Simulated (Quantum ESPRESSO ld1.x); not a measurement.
Input file for ld1.x (Quantum ESPRESSO 7.5):

```
 &input
    zed=95.0,
    iswitch=1,
    rel=1,
    dft='PW91',
    config='[Rn] 5f4.75 7s0.25 6d0 7p0',
    verbosity='high',
    prefix='ld1',
    max_out_wfc=37,
    file_charge='ld1.rho',
 /
```

Command: `OMP_NUM_THREADS=1 ld1.x < ld1.in > ld1.out`

Standard output:

```
     Program LD1 v.7.5 starts

     --------------------------- All-electron run ----------------------------

     scalar relativistic calculation

     atomic number is 95.00
     dft =PW91   lsd =0 sic =0 latt =0  beta=0.20 tr2=1.0E-14
     Exchange-correlation= PW91
                           (   1   4   2   2   0   0   0)
     mesh =2145 r(mesh) =  99.29777 a.u. xmin = -8.00 dx = 0.00800
     1 Ry =  13.60569312 eV, c = 137.03599908

     n l     nl                  e(Ry)          e(Ha)          e(eV)
     1 0     1S 1( 2.00)   -9240.024493618   -4620.012246809-125716.9377091
     2 0     2S 1( 2.00)   -1751.861777169    -875.930888585 -23835.2937341
     2 1     2P 1( 6.00)   -1437.458647563    -718.729323782 -19557.6212357
     3 0     3S 1( 2.00)    -449.440628994    -224.720314497  -6114.9512751
     3 1     3P 1( 6.00)    -362.918095886    -181.459047943  -4937.7522414
     4 0     4S 1( 2.00)    -119.198825870     -59.599412935  -1621.7826454
     4 1     4P 1( 6.00)     -90.996187169     -45.498093584  -1238.0661980
     3 2     3D 1(10.00)    -291.949096711    -145.974548356  -3972.1698174
     5 0     5S 1( 2.00)     -29.452735235     -14.726367618   -400.7248772
     5 1     5P 1( 6.00)     -20.578686421     -10.289343210   -279.9872923
     4 2     4D 1(10.00)     -64.026971811     -32.013485905   -871.1313301
     6 0     6S 1( 2.00)      -6.895454741      -3.447727370    -93.8174411
     5 2     5D 1(10.00)     -11.598284324      -5.799142162   -157.8026973
     4 3     4F 1(14.00)     -35.911962567     -17.955981283   -488.6071421
     6 1     6P 1( 6.00)      -4.653090045      -2.326545023    -63.3085152
     5 3     5F 1( 4.75)      -3.404749854      -1.702374927    -46.3239817
     7 0     7S 1( 0.25)      -2.400189731      -1.200094866    -32.6562449
     6 2     6D 1( 0.00)      -2.556916858      -1.278458429    -34.7886261
     7 1     7P 1( 0.00)      -1.834921882      -0.917460941    -24.9653840

     final scf error:  2.1E-15 reached in  36 iterations

     Etot =  -60779.609661 Ry,  -30389.804830 Ha, -826948.717178 eV

     Ekin =   72644.084063 Ry,   36322.042032 Ha,  988373.114966 eV
     Encl = -154621.142242 Ry,  -77310.571121 Ha,-2103727.811671 eV
     Eh   =   22199.778006 Ry,   11099.889003 Ha,  302043.366948 eV
     Exc  =   -1002.329488 Ry,    -501.164744 Ha,  -13637.387422 eV

     normalization and overlap integrals

     s(1S/1S) =  1.000000  <r> =   0.0130  <r2> =    0.0002  r(max) =   0.0076
     s(1S/2S) = -0.058874
     s(1S/3S) = -0.025665
     s(1S/4S) = -0.013094
     s(1S/5S) = -0.006679
     s(1S/6S) = -0.003081
     s(1S/7S) = -0.001405
     s(2S/2S) =  1.000000  <r> =   0.0545  <r2> =    0.0035  r(max) =   0.0459
     s(2S/3S) = -0.017020
     s(2S/4S) = -0.008250
     s(2S/5S) = -0.004157
     s(2S/6S) = -0.001912
     s(2S/7S) = -0.000871
     s(2P/2P) =  1.000000  <r> =   0.0513  <r2> =    0.0032  r(max) =   0.0397
     s(2P/3P) = -0.012672
     s(2P/4P) = -0.005868
     s(2P/5P) = -0.002837
     s(2P/6P) = -0.001195
     s(2P/7P) = -0.000554
     s(3S/3S) =  1.000000  <r> =   0.1408  <r2> =    0.0227  r(max) =   0.1298
     s(3S/4S) = -0.006154
     s(3S/5S) = -0.002975
     s(3S/6S) = -0.001356
     s(3S/7S) = -0.000617
     s(3P/3P) =  1.000000  <r> =   0.1459  <r2> =    0.0247  r(max) =   0.1340
     s(3P/4P) = -0.005012
     s(3P/5P) = -0.002325
     s(3P/6P) = -0.000971
     s(3P/7P) = -0.000449
     s(4S/4S) =  1.000000  <r> =   0.3038  <r2> =    0.1041  r(max) =   0.2888
     s(4S/5S) = -0.002193
     s(4S/6S) = -0.000972
     s(4S/7S) = -0.000440
     s(4P/4P) =  1.000000  <r> =   0.3288  <r2> =    0.1227  r(max) =   0.3104
     s(4P/5P) = -0.001757
     s(4P/6P) = -0.000715
     s(4P/7P) = -0.000330
     s(3D/3D) =  1.000000  <r> =   0.1329  <r2> =    0.0206  r(max) =   0.1097
     s(3D/4D) = -0.003684
     s(3D/5D) = -0.001526
     s(3D/6D) = -0.000524
     s(5S/5S) =  1.000000  <r> =   0.6250  <r2> =    0.4364  r(max) =   0.5982
     s(5S/6S) = -0.000655
     s(5S/7S) = -0.000292
     s(5P/5P) =  1.000000  <r> =   0.7049  <r2> =    0.5573  r(max) =   0.6637
     s(5P/6P) = -0.000474
     s(5P/7P) = -0.000215
     s(4D/4D) =  1.000000  <r> =   0.3405  <r2> =    0.1333  r(max) =   0.3129
     s(4D/5D) = -0.001291
     s(4D/6D) = -0.000434
     s(6S/6S) =  1.000000  <r> =   1.3439  <r2> =    2.0109  r(max) =   1.2487
     s(6S/7S) = -0.000167
     s(5D/5D) =  1.000000  <r> =   0.8187  <r2> =    0.7600  r(max) =   0.7424
     s(5D/6D) = -0.000278
     s(4F/4F) =  1.000000  <r> =   0.3337  <r2> =    0.1299  r(max) =   0.2709
     s(4F/5F) = -0.000688
     s(6P/6P) =  1.000000  <r> =   1.6221  <r2> =    2.9376  r(max) =   1.4772
     s(6P/7P) = -0.000114
     s(5F/5F) =  1.000000  <r> =   1.1738  <r2> =    1.6356  r(max) =   0.9288
     s(7S/7S) =  1.000000  <r> =   2.9111  <r2> =    9.3787  r(max) =   2.7350
     s(6D/6D) =  1.000000  <r> =   2.2178  <r2> =    5.5373  r(max) =   1.9389
     s(7P/7P) =  1.000000  <r> =   3.5152  <r2> =   13.6427  r(max) =   3.3673

     ------------------------ End of All-electron run ------------------------
```

Run on one thread of a shared host, so times are rough (Intel(R) Xeon(R) Processor @ 2.60GHz): 0.9 s of CPU time, 0.96 s wall, 36 iterations on 2145 mesh points.
